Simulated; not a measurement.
Ra61+, configuration [Ar] 3d9 (the NIST ground configuration).

Method: scalar-relativistic Kohn-Sham, PBE, spin-unpolarised, spherical densities, point nucleus; computed with a radial shooting solver on a logarithmic mesh with Libxc functionals.

Energy parts (hartree):
total: -21669.1320
kinetic: 25510.4746
electron-nucleus: -50132.1806
Hartree: 3241.2391
exchange-correlation: -288.6652

Orbitals (lengths in bohr, moments of r in powers of bohr; r(90%) holds 90 % of the orbital's charge):
1s: occ. 2; eigenvalue (hartree) -3974.305; <r> 0.01455; <1/r> 113.8; <r^2> 0.0002956; r(90%) 0.0268
2s: occ. 2; eigenvalue (hartree) -844.1595; <r> 0.06099; <1/r> 26.86; <r^2> 0.004419; r(90%) 0.0950
2p: occ. 6; eigenvalue (hartree) -733.3519; <r> 0.05618; <1/r> 22.90; <r^2> 0.003863; r(90%) 0.0918
3s: occ. 2; eigenvalue (hartree) -305.6938; <r> 0.1540; <1/r> 10.18; <r^2> 0.02710; r(90%) 0.225
3p: occ. 6; eigenvalue (hartree) -274.1436; <r> 0.1560; <1/r> 9.071; <r^2> 0.02816; r(90%) 0.232
3d: occ. 9; eigenvalue (hartree) -246.8700; <r> 0.1404; <1/r> 8.459; <r^2> 0.02288; r(90%) 0.216

The highest occupied level is 3d at -6717.7 eV. The density falls to 0.001 e/bohr^3 at r = 0.53 bohr. Summed over all electrons, <r^2> = 0.4617 bohr^2, which gives a Langevin (diamagnetic) susceptibility term of -0.366 x 10^-6 cm^3/mol.

The calculation behind this took 0.09 s on one thread (processor not recorded).
